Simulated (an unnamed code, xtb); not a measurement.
Species: C2H2Cl3, charge 0, multiplicity 2. It need not be the lowest isomer of its formula. 
Structure (B3LYP-D3(BJ)/def2-TZVP (unnamed code) minimum search):
SMILES: ClC[C](Cl)Cl
```xyz
7

C     -1.1429    -0.4337    -0.3840
C      0.3169    -0.3841    -0.4301
Cl     1.2271    -1.2300     0.7428
Cl     1.0918     0.8958    -1.2554
Cl    -1.8466     0.7134     0.8840
H     -1.5772    -0.1179    -1.3272
H     -1.4943    -1.4211    -0.1023
```
Charge 0, spin multiplicity 2.

Harmonic wavenumbers from GFN2-xTB (xtb, at its own minimum), cm⁻¹: 61, 106, 266, 298, 407, 500, 583, 741, 934, 1131, 1144, 1181, 1392, 3002, 3018.

Task: Give the harmonic wavenumbers at B3LYP-D3(BJ)/def2-TZVP (unnamed code, finite differences of forces, unscaled).

Result: 71, 124, 294, 330, 432, 567, 597, 798, 982, 1173, 1214, 1250, 1466, 3108, 3175 cm⁻¹. Zero-point energy 22.3 kcal/mol.

Task: From these and the geometry, give the ideal-gas thermochemistry at 298.15 K and 1 atm (rigid rotor, harmonic oscillator).

Result: Point group Cs, rotational symmetry number 1. Rotational constants 2.856, 1.683, 1.178 GHz. S(trans) 40.55, S(rot) 28.43, S(vib) 12.14, S(elec, spin only) 1.38, S 82.5 cal/(mol K). H(298) - H(0) 4.31 kcal/mol; G - E(el) 2.0 kcal/mol.
